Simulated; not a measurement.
The numbers below are computed, except where a source is named.
The aluminium ion Al2+, 11 electrons, occupied as [Ne] 3s1 (the NIST ground configuration). Level of theory: scalar-relativistic Kohn-Sham, PBE, spin-polarised, spherical densities, finite nucleus; open shells are filled with parallel spins first; Fermi nuclear charge, rms radius 3.061 fm (a radial shooting solver on a logarithmic mesh with Libxc functionals).

Unscreened Slater integrals over Kohn-Sham orbitals (hartree). They are taken over the spin-up orbitals. Empty in this configuration: 3p.

| integral | value |
|---|---|
| F0(3s,3s) | 0.41090 |
| F0(3s,2p) | 0.54275 |
| G1(3s,2p) | 0.039953 |
| F0(3s,2s) | 0.54031 |
| G0(3s,2s) | 0.031456 |
| F0(3s,1s) | 0.59109 |
| G0(3s,1s) | 0.014591 |
| F0(3s,3p) | 0.38038 |
| G1(3s,3p) | 0.25229 |
| F0(2p,2p) | 1.5336 |
| F2(2p,2p) | 0.69861 |
| F0(2p,2s) | 1.4835 |
| G1(2p,2s) | 0.88862 |
| F0(2p,1s) | 2.1774 |
| G1(2p,1s) | 0.28219 |
| F0(2p,3p) | 0.48172 |
| F2(2p,3p) | 0.077734 |
| G0(2p,3p) | 0.033463 |
| G2(2p,3p) | 0.031999 |
| F0(2s,2s) | 1.4528 |
| F0(2s,1s) | 2.0595 |
| G0(2s,1s) | 0.16163 |
| F0(2s,3p) | 0.47837 |
| G1(2s,3p) | 0.026533 |
| F0(1s,1s) | 7.8344 |
| F0(1s,3p) | 0.52537 |
| G1(1s,3p) | 0.021570 |
| F0(3p,3p) | 0.35632 |
| F2(3p,3p) | 0.18390 |

Time and hardware: the calculation behind this took 0.13 s on one thread (processor not recorded).
